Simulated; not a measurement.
The same substitution along the group O, S, Se.

Program: an electronic-structure code. Geometries: PBE0-D4/def2-TZVP. ΔE: electronic, gas phase. CBS: MP2 limit from def2 TZ/QZ plus the TZ coupled-cluster correction, frozen cores. This one scheme is used for every species. DFT in def2-TZVPP. For Se outer-core shells are correlated without core-valence functions, which leaves a few kJ/mol of doubt a bond. Scalar relativity is left out up to krypton.

```csv
reaction,MP2/CBS(def2) (kJ/mol),revPBE-D4 (kJ/mol),RPA@PBE/def2-TZVPP (kJ/mol),CCSD(T)/CBS(def2) (kJ/mol)
CH₃OH + `B1CN1` → `CN1BC1` + H₂O,-54,-47,-40,-47
CH₃SH + `B1CN1` → `CN1BC1` + H₂S,0,-3,-5,-1
`C[SeH]` + `B1CN1` → `CN1BC1` + H₂Se,9,3,6,7
```

Largest T1 diagnostic: 0.013, for `B1CN1`.

Wall-clock times of runs on species here: PBE0-D4/def2-TZVP vibrational analysis (8 runs), 0.8 s to 1.7 min each. They ran on 2 to 4 threads of various AMD EPYC, Arm Neoverse and Intel Xeon processors (where recorded). Some shared hosts; development build.
